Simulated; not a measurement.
Isolated molecules relaxed with PBE0-D4/def2-TZVP; ΔE leaves out vibrations. CCSD(T)/CBS is the MP2 limit (def2-TZVPP, def2-QZVPP) plus CCSD(T) − MP2 in def2-TZVPP, frozen cores. This one scheme is used for every species. DFT in def2-TZVPP. B3LYP here is the variant with VWN-RPA as its local correlation; programs differ in this. One conformer a species, not always the lowest.

Consider the ligand exchange at a B–S bond: `CSBS` + ethanol → `CCOBS` + CH₃SH.

```json
{"level": "PBE-D4", "ΔE (kJ/mol)": "-36.6", "difference from CCSD(T)/CBS": "9.9"}
{"level": "PBE0-D4", "ΔE (kJ/mol)": "-40.1", "difference from CCSD(T)/CBS": "6.4"}
{"level": "B3LYP-D4", "ΔE (kJ/mol)": "-49.7", "difference from CCSD(T)/CBS": "-3.2"}
{"level": "PBE", "ΔE (kJ/mol)": "-37.9", "difference from CCSD(T)/CBS": "8.6"}
{"level": "r2SCAN", "ΔE (kJ/mol)": "-42.2", "difference from CCSD(T)/CBS": "4.3"}
{"level": "PBE0", "ΔE (kJ/mol)": "-41.0", "difference from CCSD(T)/CBS": "5.5"}
{"level": "B3LYP", "ΔE (kJ/mol)": "-52.2", "difference from CCSD(T)/CBS": "-5.7"}
{"level": "SCS-MP2/def2-TZVPP", "ΔE (kJ/mol)": "-49.8", "difference from CCSD(T)/CBS": "-3.3"}
{"level": "CCSD/def2-TZVPP", "ΔE (kJ/mol)": "-52.2", "difference from CCSD(T)/CBS": "-5.7"}
{"level": "CCSD(T)/def2-TZVPP", "ΔE (kJ/mol)": "-48.9", "difference from CCSD(T)/CBS": "-2.4"}
{"level": "HF/def2-QZVPP", "ΔE (kJ/mol)": "-66.3", "difference from CCSD(T)/CBS": "-19.8"}
{"level": "MP2/def2-QZVPP", "ΔE (kJ/mol)": "-43.5", "difference from CCSD(T)/CBS": "3.0"}
{"level": "SCS-MP2/def2-QZVPP", "ΔE (kJ/mol)": "-48.9", "difference from CCSD(T)/CBS": "-2.4"}
{"level": "HF/CBS(def2)", "ΔE (kJ/mol)": "-66.5", "difference from CCSD(T)/CBS": "-20.0"}
{"level": "MP2/CBS(def2)", "ΔE (kJ/mol)": "-42.0", "difference from CCSD(T)/CBS": "4.5"}
{"level": "CCSD/CBS(def2)", "ΔE (kJ/mol)": "-49.8", "difference from CCSD(T)/CBS": "-3.3"}
{"level": "CCSD(T)/CBS", "ΔE (kJ/mol)": "-46.5", "difference from CCSD(T)/CBS": "0"}
```

Largest T1 diagnostic among the species: 0.013.

From PBE to PBE0 (25 % exact exchange), in def2-TZVPP and without D4, ΔE moves by −3.1 kJ/mol. In def2-TZVPP, CCSD(T) changes the Hartree–Fock value by +15.9 kJ/mol (the triples alone add +3.3 kJ/mol) and MP2 changes it by +20.4 kJ/mol.

CCSD(T)/CBS has its own doubt, a few kJ/mol and more with outer-core shells, so smaller differences from it don't rank the levels.

Wall times of runs on species here (6 to 12 atoms): PBE-D4/def2-TZVPP single point (4 runs), 0.4 to 7.5 s each on 2 to 4 threads; PBE0-D4/def2-TZVPP single point (4 runs), 0.35 to 5.5 s each on 2 to 4 threads; CCSD(T)/def2-QZVPP single point, 14 s on 4 threads; PBE0-D4/def2-TZVP relaxation (4 runs), 2.7 s to 2.7 min each on 2 to 4 threads; CCSD(T)/def2-TZVPP single point (4 runs), 1.4 s to 3.1 min each on 2 to 4 threads; PBE0-D4/def2-TZVP vibrational analysis (3 runs), 7.5 s to 3.9 min each on 2 to 4 threads. They ran on various Arm Neoverse and Intel Xeon processors (where recorded). Some hosts were shared, and the program was a development build.
